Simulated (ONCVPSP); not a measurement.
Building the ONCV potential for Ta (PBE, scalar-relativistic).

The input file (ONCVPSP 4.0.1):

```
# ATOM AND REFERENCE CONFIGURATION
# atsym  z   nc   nv     iexc    psfile
  Ta 73.00   12    2        4      upf
#
#   n    l    f
    1    0    2.00
    2    0    2.00
    2    1    6.00
    3    0    2.00
    3    1    6.00
    3    2   10.00
    4    0    2.00
    4    1    6.00
    4    2   10.00
    4    3   14.00
    5    0    2.00
    5    1    6.00
    5    2    4.00
    6    0    1.00
#
# PSEUDOPOTENTIAL AND OPTIMIZATION
# lmax
    2
#
#   l,   rc,      ep,       ncon, nbas, qcut
    0    2.80    0.00    4    7    2.30
    1    2.20    0.39    3    6    4.40
    2    1.75    0.00    4    7    6.50
#
# LOCAL POTENTIAL
# lloc, lpopt,  rc(5),   dvloc0
    4    5    1.55    0.00
#
# VANDERBILT-KLEINMAN-BYLANDER PROJECTORs
# l, nproj, debl
    0    2    2.20
    1    2    2.30
    2    2    2.20
#
# MODEL CORE CHARGE
# icmod, fcfact, rcfact
    0    0.00    0.00
#
# LOG DERIVATIVE ANALYSIS
# epsh1, epsh2, depsh
   -2.00    5.00    0.02
#
# OUTPUT GRID
# rlmax, drl
    6.00    0.01
#
# TEST CONFIGURATIONS
# ncnf
    4
# nvcnf
#   n    l    f
    2
    5    2    3.00
    6    0    2.00
#
    2
    5    2    3.00
    6    0    1.00
#
    2
    5    2    3.00
    6    0    0.00
#
    2
    5    2    3.50
    6    0    1.50
#
```

Command:

```bash
oncvpsp.x < Ta.dat > Ta.out
```

Output (shortened: citation, most of the input echo, consistency checks and plot data are left out):

```
[... start of the log left out ...]
         0.00001     0.00027       15.15

Calculating optimized projector #   2

 for l=   0

    Fraction of norm inside rc  0.182258
    Optimizing pswf for qcut=   2.30 a_B^-1,  ecut=   2.65 Ha
    Residual kinetic energy error=  2.57D-01 Ha

    Energy error per electron        Cutoff
         Ha          eV             Ha
         0.01000     0.27211        7.37
         0.00100     0.02721       17.30
         0.00010     0.00272       20.75
         0.00001     0.00027       22.91

   Wellstate for l =  1  n =  7
     eigenvalue =   0.3900
     asymptotic potential =   0.8900
     half-point radius =  7.6913

   Wellstate for l =  1  n =  8
     eigenvalue =   2.6900
     asymptotic potential =   3.1900
     half-point radius =  4.2307

Calculating optimized projector #   1

 for l=   1

    Fraction of norm inside rc  0.064311
    Optimizing pswf for qcut=   4.41 a_B^-1,  ecut=   9.71 Ha
    Residual kinetic energy error=  4.77D-04 Ha
 ERROR pspot:  first pseudo wave function has node,          program will stop
 ERROR pspot: try changing psp parameters for this l
```

The run stopped because the optimised pseudo-wave of the first projector has a node, so the radial equation cannot be inverted for a potential.

The run took about 1.2 s on one core of a shared server CPU.
